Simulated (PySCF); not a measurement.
hexachlorodisiloxane (Cl6OSi2), singlet, geometry from GFN2-xTB. Base run: MP2/STO-3G (PySCF).

The PySCF input:
```python
from pyscf import gto, scf, mp

mol = gto.Mole()
mol.atom = '''
    Cl    2.25161787    0.11558785   -1.77772796
    Si    1.56528168    0.36778438    0.07993072
    Cl    2.56435863   -0.72295361    1.41720803
    Cl    1.47891432    2.29790753    0.58709745
    O     0.04941703   -0.20957542    0.10145374
    Si   -1.55065934   -0.42979707   -0.04991088
    Cl   -2.08761438    0.28356227   -1.83676581
    Cl   -2.41439682    0.57475041    1.44354087
    Cl   -1.82817662   -2.39916145    0.09418226
'''
mol.basis = 'sto-3g'
mol.verbose = 4
mol.build()

mf = scf.RHF(mol)
mf.kernel()

pt = mp.MP2(mf)
pt.kernel()
print('E(MP2) = %.10f' % pt.e_tot)
mf.analyze()
```

The base run was repeated with changes; each row names its change, and settings that it needs were set with it.

| change | ΔE vs base (kcal/mol) | SCF-reference <S^2> | SCF cycles | SCF-reference dipole (D) | outcome |
|---|---|---|---|---|---|
| base | 0.000 | 0.000 | 8 | 0.07 | converged |
| reference = unrestricted | 0.000 | 0.000 | 9 | 0.07 | converged |
| charge = 0; multiplicity = 5 | ? | ? | 36 | ? | converged |
| charge = 0; multiplicity = 3 | 193.5 | 2.008 | 14 | 0.42 | converged |
| charge = 1; multiplicity = 4 | 435.0 | 3.760 | 49 | - | converged |
| charge = -1; multiplicity = 2 | 122.3 | 0.755 | 11 | - | converged |
| charge = 1; multiplicity = 2 | - | - | 50 | - | not converged |
| charge = 2; multiplicity = 1 | 574.9 | 0.000 | 32 | - | converged |

Some entries are withheld; supply them.


- charge = 0; multiplicity = 5, ΔE vs base (kcal/mol): 426.4
- charge = 0; multiplicity = 5, SCF-reference <S^2>: 6.018
- charge = 0; multiplicity = 5, SCF-reference dipole (D): 1.01

Open shells are given as the SCF converged; they aren't shown to be the lowest states, and a large step between rows can be another state.

All states are at the same geometry, so the differences are vertical. Another spin state of an ion may lie lower. Anions depend strongly on diffuse functions, and one that lies above the neutral species isn't bound at this level. A row whose <S^2> is well above S(S+1) is a mixture of spin states.
